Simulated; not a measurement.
Ionisation ladder of einsteinium, from Es to Es21+. Each ion is in the ground configuration listed by NIST, and IE = E(next ion) - E(this ion). Calculated with a radial shooting solver on a logarithmic mesh with Libxc functionals: scalar-relativistic Kohn-Sham, PBE, spin-unpolarised, spherical densities, point nucleus.

\begin{tabular}{lrrrrrrrrr}
species & configuration & E (hartree) & IE, Delta-SCF (eV) & -e(HOMO) (eV) & HOMO & <r> HOMO (bohr) & IE, NIST (eV) & kind & error (eV) \\ \hline
Es & [Rn] 5f11 7s2 & -33831.0263 & 6.664 & 4.009 & 7s & 3.89 & 6.368 & exp. & +0.295 \\
Es+ & [Rn] 5f11 7s1 & -33830.7815 & 12.479 & 9.460 & 7s & 3.54 & 12.2 & semi-emp. & +0.279 \\
Es2+ & [Rn] 5f11 & -33830.3228 & 26.348 & 19.025 & 5f & 1.14 & 22.7 & semi-emp. & +3.648 \\
Es3+ & [Rn] 5f10 & -33829.3546 & 41.996 & 33.868 & 5f & 1.09 & 38.8 & semi-emp. & +3.196 \\
Es4+ & [Rn] 5f9 & -33827.8113 & 59.037 & 50.254 & 5f & 1.05 & 54 & theory & +4.937 \\
Es5+ & [Rn] 5f8 & -33825.6417 & 77.269 & 67.918 & 5f & 1.02 & 71 & theory & +6.269 \\
Es6+ & [Rn] 5f7 & -33822.8021 & 96.556 & 86.698 & 5f & 0.988 & 97 & theory & -0.444 \\
Es7+ & [Rn] 5f6 & -33819.2537 & 116.80 & 106.48 & 5f & 0.962 & 113 & theory & +3.9 \\
Es8+ & [Rn] 5f5 & -33814.9614 & 137.93 & 127.19 & 5f & 0.940 & 137 & theory & +0.9 \\
Es9+ & [Rn] 5f4 & -33809.8924 & 161.55 & 148.75 & 5f & 0.919 & 157 & theory & +4.5 \\
Es10+ & [Hg] 5f7 6p2 & -33803.9556 & 166.84 & 155.79 & 5f & 0.940 & 180 & theory & -13.2 \\
Es11+ & [Hg] 5f6 6p2 & -33797.8242 & 189.46 & 178.02 & 5f & 0.920 & 206 & theory & -16.5 \\
Es12+ & [Hg] 5f5 6p2 & -33790.8618 & 212.83 & 197.39 & 6p & 1.30 & 231 & theory & -18.2 \\
Es13+ & [Hg] 5f4 6p2 & -33783.0403 & 225.49 & 216.92 & 6p & 1.28 & 252 & theory & -26.5 \\
Es14+ & [Hg] 5f4 6p1 & -33774.7538 & 243.13 & 234.45 & 6p & 1.26 & 270 & theory & -26.9 \\
Es15+ & [Hg] 5f4 & -33765.8191 & 277.69 & 265.07 & 5f & 0.866 & 294 & theory & -16.3 \\
Es16+ & [Hg] 5f3 & -33755.6141 & 303.44 & 290.49 & 5f & 0.851 & 317 & theory & -13.6 \\
Es17+ & [Hg] 5f2 & -33744.4630 & 329.82 & 316.57 & 5f & 0.836 & 342 & theory & -12.2 \\
Es18+ & [Hg] 5f1 & -33732.3422 & 356.83 & 343.28 & 5f & 0.822 & 367 & theory & -10.2 \\
Es19+ & [Hg] & -33719.2290 & 405.47 & 394.91 & 6s & 1.05 & 398 & theory & +7.5 \\
Es20+ & [Xe] 4f14 5d10 6s1 & -33704.3284 & 427.24 & 416.57 & 6s & 1.04 & 421 & theory & +6.2 \\
Es21+ & [Xe] 4f14 5d10 & -33688.6277 & 583.35 & 567.83 & 5d & 0.700 & 576 & theory & +7.4 \\
\end{tabular}

Reference values: NIST Atomic Spectra Database (exp. = measured, semi-emp. = semi-empirical, theory = theoretical value adopted there). Errors are taken from the NIST values before rounding. The ionisation energy per charge of the ion left behind rises most, in proportion, at Es2+ ([Rn] 5f11), from 6.240 to 8.783 eV. Against the entries that are not theoretical the mean signed error is +7.8 % and the largest +16.1 %. Spin polarisation and multiplet splitting are left out, so open shells lie too high by an amount that depends on their filling. Spin-orbit splitting is averaged out at the scalar-relativistic level.

Beside tabulated values, note that spin-unpolarised runs miss the spin-polarisation part of the exchange energy of open shells, and scalar-relativistic runs lack spin-orbit coupling.

Cost: 23 timed runs behind this needed 0.16 to 0.21 s of wall time each (median 0.19 s), on one thread (processor not recorded).
